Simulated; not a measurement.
Reactions of `C=[CH][Al]([CH3])[CH3]`.

Computed with an electronic-structure code on PBE0-D4/def2-TZVP structures; ΔE is electronic, products minus reactants. CCSD(T)/CBS is the MP2 limit (def2-TZVPP, def2-QZVPP) plus CCSD(T) − MP2 in def2-TZVPP, frozen cores. This one scheme is used for every species. Functionals use def2-TZVPP. B3LYP here is the variant with VWN-RPA as its local correlation; programs differ in this. Elements past krypton have def2 core potentials. For Ge, Hf, Sn, Te outer-core shells are correlated without core-valence functions, which leaves a few kJ/mol of doubt a bond. Scalar relativity is left out up to krypton. Each species was taken in one conformer, which may not be the lowest.

```csv
reaction,B3LYP-D4 (eV)
`C=[CH][Al]([CH3])[CH3]` + `CC[Si]O` → `CC[Si]OC` + `C=[CH][AlH][CH3]`,0.98
`C=[CH][Al]([CH3])[CH3]` + `C[S][Hf]([OH])([F])[Cl]` → `C[O][Hf]([F])([Cl])[S]C` + `C=[CH][AlH][CH3]`,0.84
`C=[CH][Al]([CH3])[CH3]` + `N=C=O` → `[CH3][Al]([CH3])[N]=C=O` + ethylene,-1.57
`C=[CH][Al]([CH3])[CH3]` + `B[NH][GeH3]` → `B[N]([GeH3])C=C` + `[CH3][AlH][CH3]`,0.45
`C=[CH][Al]([CH3])[CH3]` + `[SnH4]` → `[CH3][Al]([CH3])[SnH3]` + ethylene,-0.39
`C=[CH][Al]([CH3])[CH3]` + H₂Te → `[CH3][Al]([CH3])[TeH]` + ethylene,-1.23
`C=[CH][Al]([CH3])[CH3]` + `BN(C)[SiH3]` → `BN([SiH3])CC=C` + `[CH3][AlH][CH3]`,0.36
```

Task: Give the CCSD(T)/CBS values in the same order. (Estimate.)

Result: the program gave: 1.07, 0.91, -1.56, 0.48, -0.45, -1.31, 0.36 eV.

Largest T1 diagnostic: 0.018, for `N=C=O`.

Wall-clock times of runs on species here (3 to 16 atoms): PBE0-D4/def2-TZVPP single point (18 runs), 0.25 to 9 s each on 2 to 4 threads, plus one NVIDIA H100 GPU for 3 of the runs; PBE0-D4/def2-TZVP vibrational analysis (14 runs), 1.5 s to 3.8 min each on 2 to 4 threads. They ran on various AMD EPYC and Arm Neoverse processors (where recorded). Some hosts and some GPUs were shared with other jobs. The program was a development build.
